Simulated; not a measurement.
Compare A (`BS[SiH2][SiH2]C`) with its isomer B (`BC([SiH3])S[SiH3]`).

Computed with an electronic-structure code on PBE0-D4/def2-TZVP structures; ΔE is electronic, products minus reactants. CCSD(T)/CBS adds triple-zeta CCSD(T) − MP2 to the extrapolated MP2 energy (def2 sets, frozen cores). Functionals use def2-TZVPP. B3LYP here is the variant with VWN-RPA as its local correlation; programs differ in this. Each species was taken in one conformer, which may not be the lowest.

A:

Z-matrix (Å, degrees):
```
Si
S 1 2.170
Si 1 2.339 2 109.0
H 1 1.489 2 105.3 3 119.4
H 1 1.486 2 108.9 3 -124.3
B 2 1.773 1 100.6 3 68.9
C 3 1.874 1 109.9 2 54.8
H 3 1.491 1 109.2 2 176.7
H 3 1.489 1 108.0 2 -66.1
H 6 1.193 2 116.8 1 -179.9
H 6 1.194 2 121.5 1 0.3
H 7 1.092 3 110.9 1 62.1
H 7 1.092 3 110.4 1 -57.8
H 7 1.092 3 110.7 1 -177.8
```

B:

Z-matrix (Å, degrees):
```
C
Si 1 1.917
S 1 1.825 2 107.3
B 1 1.530 2 101.1 3 -120.8
H 1 1.094 2 105.8 3 120.3
H 2 1.483 1 109.3 3 67.2
H 2 1.487 1 110.8 3 -171.9
H 2 1.482 1 107.8 3 -52.2
Si 3 2.129 1 101.6 2 84.6
H 4 1.197 1 118.7 2 -79.0
H 4 1.195 1 121.1 2 95.6
H 9 1.486 3 113.4 1 -67.5
H 9 1.483 3 105.1 1 172.3
H 9 1.488 3 109.7 1 53.4
```

Question: Which isomer does CCSD(T)/CBS put lower? Give the gap. (An estimate is asked.)

Answer: The calculation gave: A, by 32.6 kcal/mol.

Question: Give E(B) − E(A) in kcal/mol with CCSD/def2-TZVPP, ωB97M-V, PBE-D4, B2PLYP, HF/def2-TZVPP, MP2/def2-TZVPP, B3LYP. (An estimate is asked.)

Answer: the program gave: CCSD/def2-TZVPP 32.9, ωB97M-V 31.6, PBE-D4 35.1, B2PLYP 33.3, HF/def2-TZVPP 32.3, MP2/def2-TZVPP 32.0, B3LYP 34.1. None reverses the order clearly.

Largest T1 diagnostic: 0.014.

The D4 term adds −1.1 kcal/mol with B3LYP and −0.5 kcal/mol with PBE0; it sums over pairs of atoms, weighted by their polarisabilities, and B3LYP, whose exchange is more repulsive, gets the larger term.

Wall-clock times of runs on species here (14 atoms): PBE-D4/def2-TZVPP single point (2 runs), 1.7 to 4.5 s each; PBE0-D4/def2-TZVPP single point (2 runs), 2.1 to 6.5 s each; wB97M-V/def2-TZVPP single point (2 runs), 7 to 22 s each; PBE0-D4/def2-TZVP relaxation (2 runs), 22 to 84 s each; CCSD(T)/def2-TZVPP single point (2 runs), 4.2 to 17 min each. They ran on 4 threads of AMD EPYC 9R45 or Arm Neoverse V1. The hosts were shared, and the program was a development build.
